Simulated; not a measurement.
`N#C[CH2][AlH2]` + `OP[SiH3]` → `O[P]([AlH2])[SiH3]` + `CC#N` at 298.15 K and 1 bar (ligand exchange at the Al–C bond).

Calculated with an electronic-structure code (gas phase, PBE0-D4/def2-TZVP geometries, no zero-point term in ΔE). CBS: MP2 limit from def2 TZ/QZ plus the TZ coupled-cluster correction, frozen cores. This one scheme is used for every species. One conformer a species, not always the lowest.

| species | CCSD(T)/CBS energy (Eh) | H − E (kJ/mol) | S (J/(mol·K)) |
| --- | --- | --- | --- |
| `N#C[CH2][AlH2]` | -375.19563 | 144.8 | 316.8 |
| `OP[SiH3]` | -708.19371 | 144.7 | 310.1 |
| `O[P]([AlH2])[SiH3]` | -950.80994 | 166.0 | 373.4 |
| `CC#N` | -132.59492 | 131.1 | 242.3 |

H − E and S are ideal-gas, rigid-rotor, harmonic terms from PBE0-D4/def2-TZVP, for one conformer and one mirror image of each species. 1 Eh = 2625.50 kJ/mol, R = 8.31446 J/(mol·K).

By hand: ΔE, ΔH, ΔS and ΔG.

ΔE = (-950.80994) + (-132.59492) − (-375.19563) − (-708.19371) = -0.01552 Eh = -40.7 kJ/mol. Δ(H − E) = 166.0 + 131.1 − 144.8 − 144.7 = 7.6, so ΔH = -33.1 kJ/mol. ΔS = 373.4 + 242.3 − 316.8 − 310.1 = -11.2 J/(mol·K). ΔG = -33.1 − 298.15 × (-11.2)/1000 = -29.8 kJ/mol.

By hand: the equilibrium constant, and the temperature at which ΔG would vanish if ΔH and ΔS stayed fixed.

log₁₀ K = −ΔG/(RT ln 10) = 5.2. ΔG = 0 at ΔH/ΔS = 2955 K, far beyond where these terms or the molecules hold.

The number of gas molecules stays the same, so ΔS is small and ΔH decides. A doubt of 5 kJ/mol in ΔE shifts log₁₀ K by 0.9 here. Other conformers and mirror images would add mixing entropy, several J/(mol·K) or more a flexible species. Modes under 60 cm⁻¹, often nearly free rotors, make the harmonic entropy too high. These are equilibria of isolated gas molecules and say nothing of rates. Largest T1 diagnostic: 0.014 (customary marks: 0.02 for closed shells, 0.045 for open ones).

Wall-clock times of runs on species here (6 to 10 atoms): PBE0-D4/def2-TZVP relaxation (4 runs), 2.1 to 71 s each; PBE0-D4/def2-TZVP vibrational analysis (4 runs), 12 s to 3.7 min each. They ran on 2 to 4 threads of various Arm Neoverse and Intel Xeon processors. The hosts were shared, and the program was a development build.
